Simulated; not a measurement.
Results of a calculation; reference values are marked as such.
Th3+, configuration [Rn] 5f1. Level of theory: Dirac Kohn-Sham, PBE, spin-unpolarised, spherical densities, point nucleus; open shells are shared between the two j in proportion to 2j + 1 (a radial shooting solver on a logarithmic mesh with Libxc functionals).

Unscreened Slater integrals over Kohn-Sham orbitals (eV). Large and small components are both included.

integral,value
"F0(5f7/2,5f7/2)",15.487
"F2(5f7/2,5f7/2)",7.5769
"F4(5f7/2,5f7/2)",4.8747
"F6(5f7/2,5f7/2)",3.5491
"F0(5f7/2,5f5/2)",15.664
"F2(5f7/2,5f5/2)",7.6651
"F4(5f7/2,5f5/2)",4.9330
"G2(5f7/2,5f5/2)",7.6589
"G4(5f7/2,5f5/2)",4.9297
"G6(5f7/2,5f5/2)",3.5901
"F0(5f7/2,6p3/2)",13.637
"F2(5f7/2,6p3/2)",6.4708
"G2(5f7/2,6p3/2)",4.8727
"G4(5f7/2,6p3/2)",3.5117
"F0(5f7/2,6p1/2)",14.653
"G4(5f7/2,6p1/2)",4.1745
"F0(5f5/2,5f5/2)",15.847
"F2(5f5/2,5f5/2)",7.7609
"F4(5f5/2,5f5/2)",4.9972
"F0(5f5/2,6p3/2)",13.744
"F2(5f5/2,6p3/2)",6.4587
"G2(5f5/2,6p3/2)",4.7741
"G4(5f5/2,6p3/2)",3.4544
"F0(5f5/2,6p1/2)",14.788
"G2(5f5/2,6p1/2)",5.8316
"F0(6p3/2,6p3/2)",12.672
"F2(6p3/2,6p3/2)",6.9708
"F0(6p3/2,6p1/2)",13.345
"G2(6p3/2,6p1/2)",6.9858
"F0(6p1/2,6p1/2)",14.199

Time and hardware: the calculation behind this needed 0.28 s of wall time on one thread (processor not recorded).
